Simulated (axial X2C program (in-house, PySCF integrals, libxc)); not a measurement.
**How long does CnF take?**

A bond scan computed with an in-house all-electron X2C program for linear molecules (integrals from PySCF). Basis: Cn dyall-cv3z [14s16p12d8f4g], F dyall-av3z [7s6p3d2f] (cores contracted in-house).

The run was started with this input:
```json
{"zs": [112, 9], "q": 0, "bas": ["dyall-cv3z", "dyall-av3z"], "levels": ["PBE0", "HF", "TPSSh"], "cc": true, "r0": 1.86, "thr": -2.0, "nmax": 110, "npts": 10, "nst": 2, "ntry": 8}
```
```bash
python so2c.py task.json out
```

Keys: zs atomic numbers; q charge; bas basis sets; levels methods; cc coupled cluster on or off; r0 starting distance in Å; thr threshold in hartree for freezing inner shells (an s shell follows its p shell); nmax most natural virtual spinors; npts points on the curve; nst determinants followed; ntry starts of the search. HF also brings MP2.

Hardware: 1 thread of Intel(R) Xeon(R) Processor @ 2.30GHz (shared host).

Wall time of one point of each curve, integrals apart:

```json
{"Hamiltonian": "spin-free", "level": "PBE0", "points": "10", "seconds a point": "1.3"}
{"Hamiltonian": "spin-free", "level": "HF", "points": "10", "seconds a point": "1"}
{"Hamiltonian": "spin-free", "level": "CCSD(T) (19 electrons, 109 virtuals)", "points": "7", "seconds a point": "36"}
{"Hamiltonian": "spin-free", "level": "TPSSh", "points": "10", "seconds a point": "2"}
{"Hamiltonian": "2c", "level": "PBE0", "points": "10", "seconds a point": "2"}
{"Hamiltonian": "2c", "level": "HF", "points": "10", "seconds a point": "2.2"}
{"Hamiltonian": "2c", "level": "CCSD(T) (19 electrons, 109 virtuals)", "points": "7", "seconds a point": "49"}
{"Hamiltonian": "2c", "level": "TPSSh", "points": "10", "seconds a point": "2.5"}
```

The rest:

Search with its distance optimisation 67 s, atoms 32 s, whole task 810 s. Coupled cluster runs on the points near the minimum only. The program drops outer points, and coupled cluster, when its time limit (not in the input) nears; MP2, further determinants and curves that did not converge are not in the table.
